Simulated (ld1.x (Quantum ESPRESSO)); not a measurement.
# Cu: PAW pseudisation with PBE, scalar-relativistic reference atom.

- Element: copper (Cu)
- Generator: ld1.x (Quantum ESPRESSO) 7.5
- Type: PAW
- Functional: PBE
- Relativity: scalar-relativistic
- Frozen core: [Ar]
- Valence charge: 11
- Reference configuration: 3d10 4s1 4p0
- Partial waves: 4s (bound): rcut 2.40, rcutus 2.80 bohr; 4s channel at 1.15 Ry: rcut 2.40, rcutus 2.80 bohr; 4p (bound, empty): rcut 3.15, rcutus 3.30 bohr; 4p channel at 0.25 Ry: rcut 3.15, rcutus 3.30 bohr; 3d (bound): rcut 1.35, rcutus 1.60 bohr; 3d channel at 3.95 Ry: rcut 1.35, rcutus 1.60 bohr
- Local potential: all-electron potential smoothed inside 2.60 bohr (lloc = -2)
- Core correction: Bessel-smoothed model core inside 1.25 bohr
- Augmentation charge: PSQ, radius 1.20 bohr

All-electron outer shells of the reference configuration (PBE, scalar-relativistic, ld1.x):

| shell | level (eV) | outermost node (bohr) | outermost maximum (bohr) |
| --- | --- | --- | --- |
| 3s | -114.70 | 0.29 | 0.61 |
| 3p | -72.14 | 0.26 | 0.62 |
| 3d | -5.04 | – | 0.60 |
| 4s | -4.61 | 0.89 | 2.27 |
| 4p | -0.70 | 0.97 | 3.65 |

Problem. Does the generator finish with these settings?

Solution. Yes, a potential is produced and its reference levels are reproduced.

Problem. Estimate the cutoffs (Ry, on a coarse ladder) from which the occupation-weighted sum of valence levels, in a spherical-Bessel basis at the reference potential, stays within 10 and 1 mRy of its value at 400 Ry.

Solution. 45 Ry and 70 Ry.

Problem. Does the potential have ghost states?

Solution. No extra level below or beside the all-electron valence levels (s, p, d, f tested).

Problem. Is the overlap operator S = 1 + Σ q|β⟩⟨β| positive definite (Bessel basis up to 400 Ry)?

Solution. Yes: its lowest eigenvalue is 0.48 (s channel).

Problem. Which valence shell sets the plane-wave cutoff?

Solution. 3d: its level needs 45 Ry to come within 1 mRy, against 6 Ry for 4s.

Problem. Tests: 3d10 4s0 4p0; 3d9 4s0 4p0; 3d8 4s0 4p0; 3d10 4s0 4p1; 3d9 4s2 4p0; 3d9 4s1 4p1; 3d9 4s1 4p0. Which has the largest error in its energy relative to the reference configuration, and how large is it?

Solution. 3d8 4s0 4p0, with -491 meV (all-electron minus pseudo) on +68.50 eV.

The calculation behind this took 1.5 s of wall time on one thread (processor not recorded).
